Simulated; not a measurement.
System: HBr₂, charge -1, multiplicity 1. It need not be the lowest isomer of its formula. 
Structure (B3LYP-D3(BJ)/def2-TZVP minimum search):
```xyz
3

Br     0.0000     0.0000    -1.7252
H      0.0000     0.0000     0.0000
Br     0.0000     0.0000     1.7252
```
Charge -1, spin multiplicity 1.

Basis-set convergence of Hartree-Fock and CCSD(T) correlation energies (hartree) with the program. Correlated levels leave the core frozen unless marked. No spin-orbit coupling. The frozen core is the preceding noble-gas configuration, with the filled d and f shells of earlier blocks. Non-relativistic.

```json
[
 {"basis": "aug-cc-pVDZ", "functions": "81", "E(HF)": "-5145.45527", "E(corr, CCSD(T))": "-0.31008", "rough core time": "under 20 s"},
 {"basis": "aug-cc-pVTZ", "functions": "141", "E(HF)": "-5145.60031", "E(corr, CCSD(T))": "-0.41514", "rough core time": "under 20 s"},
 {"basis": "aug-cc-pVQZ", "functions": "232", "E(HF)": "-5145.60538", "E(corr, CCSD(T))": "-0.44976", "rough core time": "21 s"}
]
```

Extrapolating the two largest sets (X = 3 and 4) as X^-3: E(corr) = (64·(-0.44976) - 27·(-0.41514))/37 = -0.4750 Eh, an estimate of the basis-set limit. The largest set recovers 94.7 % of it, the smallest 65.3 %.
